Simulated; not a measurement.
Cost and result up the ladder for WO2(SMe)2 (C₂H₆O₂S₂W) (13 atoms). Charge 0, multiplicity 1. Geometry: PBE-D4/def2-SVP.

Cartesian coordinates in Å:
```
C 2.0820 -0.0154 -0.8811
C -1.4740 -1.3908 1.0061
O -1.5382 2.9557 -0.7576
O 0.0522 1.6780 1.2758
S 0.9323 1.0509 -1.8532
S -2.3386 -0.1758 -0.0794
W -0.7258 1.5151 -0.2629
H 2.4014 0.5028 0.0431
H 2.9593 -0.2008 -1.5293
H 1.6126 -0.9854 -0.6297
H -0.6583 -1.9002 0.4586
H -2.2310 -2.1425 1.3002
H -1.0741 -0.8917 1.9095
```

The program on 4 threads of Arm Neoverse V1 on a shared host. Times are rough, and most runs start from the orbitals of an earlier one. No level here is sound enough to serve as a yardstick. Binding counts from free atoms at the same level (C triplet, O triplet, S triplet, W quintet, H doublet; other spins of the atoms weren't run), without zero-point energy or a counterpoise term.

In the def2 sets W takes a core potential; there is no spin–orbit coupling. Correlated methods freeze 14 core orbitals; core or outer-core shells of W are correlated, in sets that lack core-valence functions. The rows differ in basis, and correlated rows in double-zeta sets carry the largest basis error. No other spin state of charge 0 was run. Another isomer (singlet) lies 0.03 eV lower at BHLYP-D4/def2-TZVP; other spin states weren't run for this one.

Correlated methods converge slowly with the basis, most of all in double-zeta sets.

```csv
level,functions,wall time,binding energy per atom (eV),remarks
BHLYP-D4/def2-TZVP,274,8 s,3.96,–
MP2/def2-TZVP,274,8.5 s,4.29,test for broken spin undecided
B97M-V/def2-TZVP,274,21 s,4.25,–
CCSD(T)/def2-SVP,154,73 s,3.96,test for broken spin undecided
```
